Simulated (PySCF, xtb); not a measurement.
B(H)2(Me)(HOMe) (C₂H₉BO), SMILES BC.CO (of its parts, which are bonded in the computed structure), neutral, multiplicity 1.

xtb 6.7.1 with GFN2-xTB at its own geometry gives an orbital gap of 8.77 eV and a dipole moment of 4.97 D.

Geometry: PBE-D3(BJ)/def2-SVP. The structure was generated by enumeration; whether it is a known compound was not checked.

### Question
What does CAM-B3LYP/def2-TZVP run with PySCF give? (An estimate is asked for; the answer gives what the named calculation found.)

### Answer
gap 10.15 eV (levels -9.18 and 0.97 eV), dipole 4.47 D.
